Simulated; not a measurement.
Problem. All-electron atom: the nobelium ion No55+ in [Kr] 4d10 4f1 (the NIST ground configuration). All-electron calculation, scalar-relativistic Kohn-Sham, exchange-only LDA, spin-polarised, spherical densities, point nucleus; open shells are filled with parallel spins first (spin-orbit coupling, left out, can overturn this in heavy ions). Program: a radial shooting solver on a logarithmic mesh with Libxc functionals. Some entries of the table are withheld. Estimate them.

orbital,occ.,eigenvalue (eV),<1/r> (bohr^-1),<r^2> (bohr^2)
1s down,1,-153198.4,151.3,0.0001916
1s up,1,-153198.4,151.3,0.0001916
2s up,1,-32125.08,35.65,0.002825
2s down,1,-32124.95,35.65,0.002825
2p up,3,-26078.90,27.62,0.002707
2p down,3,-26078.77,27.62,0.002707
3s up,1,-10417.71,13.04,0.01797
3s down,1,-10415.49,13.04,0.01796
3p up,3,-8770.310,10.84,0.02014
3p down,3,-8767.866,10.84,0.02013
3d up,5,-7600.535,9.911,0.01685
3d down,5,-7598.581,9.914,0.01684
4s up,1,(1),6.073,0.07388
4s down,1,(2),6.070,0.07391
4p up,3,-4002.316,5.248,0.08572
4p down,3,-3999.545,5.246,0.08576
4d up,5,-3542.141,4.827,0.08691
4d down,5,-3539.373,4.825,0.08696
4f up,1,-3144.204,4.540,0.07236
4f down,0,-3140.829,4.539,0.07243

Solution. 
(1) 4s up eigenvalue (eV): -4583.888
(2) 4s down eigenvalue (eV): -4580.820

Run time: the calculation behind this took 0.24 s of wall time on one thread (processor not recorded).
